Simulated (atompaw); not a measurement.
**Varying the PAW (atompaw) potential for palladium (Pd)**

Base potential:

```json
{
 "Element": "palladium",
 "Generator": "atompaw 4.2.0.5",
 "Type": "PAW",
 "Functional": "PBE",
 "Relativity": "scalar-relativistic",
 "Frozen core": "[Ar] 3d10",
 "Valence charge": "18",
 "Reference configuration": "4s2 4p6 4d7 5s0 5p0 (charge +3)",
 "Partial waves": "4s (bound): rc 1.35 bohr; 5s (bound, empty): rc 1.90 bohr; 4p (bound): rc 1.25 bohr; 5p (bound, empty): rc 1.90 bohr; 4d (bound): rc 1.30 bohr; 4d channel at 0.75 Ry: rc 1.90 bohr",
 "Local potential": "vpsmatchnc scheme with l = 3 at 0.5 Ry, radius 1.25 bohr",
 "Core correction": "smooth core density matched at 1.40 bohr",
 "Augmentation charge": "besselshape compensation charge, radius 1.80 bohr; PAW radius 1.90 bohr; waves and projectors: custom rrkj gramschmidtortho"
}
```

Cutoffs, loose and tight: the cutoffs (Ry, on a coarse ladder) from which the occupation-weighted sum of valence levels, in a spherical-Bessel basis at the reference potential, stays within 10 and 1 mRy of its value at 400 Ry. They see the waves, projectors and local potential, not the compensation charge or the core. A dash means not determined.

A true bound ghost makes a file unfit for plane-wave use even where its test errors are small: the radial tests pick states by their node count and pass the ghost by.

| change | outcome | cutoff, loose | cutoff, tight | bound ghosts |
| --- | --- | --- | --- | --- |
| base | generated | 70 Ry | 120 Ry | s |
| reference 4s2 4p6 4d9.5 5s0 5p0 | failed: atompaw: The overlap operator has at least one negative eigenvalue! | – | – | – |
| functional PBEsol | generated | 70 Ry | 120 Ry | s |
| wave 5s (bound): rc 1.90 bohr becomes 5s (bound): rc 1.20 bohr | generated | 70 Ry | 120 Ry | s |
| wave 5s (bound): rc 1.90 bohr becomes 5s (bound): rc 1.84 bohr | generated | 70 Ry | 120 Ry | s |
| wave 4d channel at 0.75 Ry: rc 1.90 bohr becomes 4d channel at -2.93 Ry: rc 1.90 bohr | failed: atompaw: The overlap operator has at least one negative eigenvalue! | – | – | – |
| core correction smooth core density matched at 1.84 bohr | generated | 70 Ry | 120 Ry | s |
| augmentation besselshape compensation charge, radius 1.80 bohr; PAW radius 1.90 bohr; waves and projectors: custom rrkj vanderbiltortho | generated | 70 Ry | 120 Ry | s |
| local potential vpsmatchnc scheme with l = 3 at 0.5 Ry, radius 1.34 bohr | generated | 70 Ry | 120 Ry | s |

**Question.** What comes out with this change to the base: augmentation besselshape compensation charge, radius 1.02 bohr; PAW radius 1.90 bohr; waves and projectors: custom rrkj gramschmidtortho?

**Answer.** outcome: generated, no UPF (negative core plus compensation charge); cutoff, loose: 70 Ry; cutoff, tight: 120 Ry; bound ghosts: s.

**Question.** What comes out with this change to the base: local potential bessel scheme, radius 1.25 bohr?

**Answer.** outcome: generated; cutoff, loose: 70 Ry; cutoff, tight: 120 Ry; bound ghosts: none.

**Question.** What comes out with this change to the base: augmentation besselshape compensation charge, radius 1.80 bohr; PAW radius 1.90 bohr; waves and projectors: custom polynom vanderbiltortho?

**Answer.** outcome: generated; cutoff, loose: 70 Ry; cutoff, tight: 100 Ry; bound ghosts: s.

Run times: 12 timed runs behind this (2 unconverged or failed) lasted 0.96 to 3.2 s of wall time each (median 1.3 s), on one thread (processor not recorded).
